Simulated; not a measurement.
Reactions of C$_{2}$H$_{10}$N$_{2}$Si, SMILES `CN([SiH3])CN`.

Calculated with an electronic-structure code (gas phase, PBE0-D4/def2-TZVP geometries, no zero-point term in ΔE). CCSD(T)/CBS adds triple-zeta CCSD(T) − MP2 to the extrapolated MP2 energy (def2 sets, frozen cores). This one scheme is used for every species. Functionals use def2-TZVPP. Triplets are unrestricted, without spin–orbit coupling. def2 core potentials past Kr. For As, Ga, In outer-core shells are correlated without core-valence functions, which leaves a few kJ/mol of doubt a bond. Scalar relativity is left out up to krypton. One conformer a species, not always the lowest. Close contacts that the SMILES don't draw, and that count in the energies: In···N 2.43 Å in `NC[NH][InH2]`.

```
                                                           reaction  MP2/CBS(def2) (kJ/mol)  PBE-D4 (kJ/mol)  r2SCAN-D4 (kJ/mol)  CCSD(T)/CBS(def2) (kJ/mol)
       `CN([SiH3])CN` + `[NH2][InH2]` → `NC[NH][InH2]` + `CN[SiH3]`                     -12               -3                  -7                         -12
                   `CN([SiH3])CN` → `[CH2]` (triplet) + `NCN[SiH3]`                     419              417                 386                         407
        `CN([SiH3])CN` + `C=CC(=O)OC` → `C=CC(=O)OCC` + `NCN[SiH3]`                     -40              -35                 -39                         -40
`CN([SiH3])CN` + `N[SiH2]O[SiH3]` → `[SiH3]N[SiH2]O[SiH3]` + `CNCN`                      -9               -9                 -10                         -11
                        `CN([SiH3])CN` + H–F → `CN([SiH3])CF` + NH₃                       0              -13                 -18                          -6
              `CN([SiH3])CN` + `FC1NCO1` → `FC1OCN1[SiH3]` + `CNCN`                      -4               -3                  -4                          -4
                                 `CN([SiH3])CN` → `CNCN` + `[SiH2]`                     304              279                 299                         281
          `CN([SiH3])CN` + `NN[SiH3]` → `NN([SiH3])[SiH3]` + `CNCN`                      -9               -7                  -9                         -11
            `CN([SiH3])CN` + `[GaH3]` → `[CH3][GaH2]` + `NCN[SiH3]`                     -70              -59                 -62                         -66
 `CN([SiH3])CN` + `C1[SiH2][AsH]1` → `[SiH3][As]1C[SiH2]1` + `CNCN`                       1               -6                   2                           3
```

Largest T1 diagnostic: 0.016, for `[NH2][InH2]`.

Wall times of runs on species here (2 to 15 atoms): PBE-D4/def2-TZVPP single point (23 runs), 0.2 to 6 s each on 2 to 4 threads, plus one NVIDIA H100 GPU for 2 of the runs; r2SCAN-D4/def2-TZVPP single point (23 runs), 0.5 to 7.5 s each on 2 to 4 threads, plus one NVIDIA H100 GPU for 2 of the runs; PBE0-D4/def2-TZVP relaxation (23 runs), 0.76 s to 4 min each on 2 to 4 threads, plus one NVIDIA H100 GPU for 2 of the runs; PBE0-D4/def2-TZVP vibrational analysis (18 runs), 0.9 s to 2.9 min each on 2 to 4 threads. They ran on various AMD EPYC, Arm Neoverse and Intel Xeon processors (where recorded). Some hosts and some GPUs were shared, so the times are rough. The program was a development build.
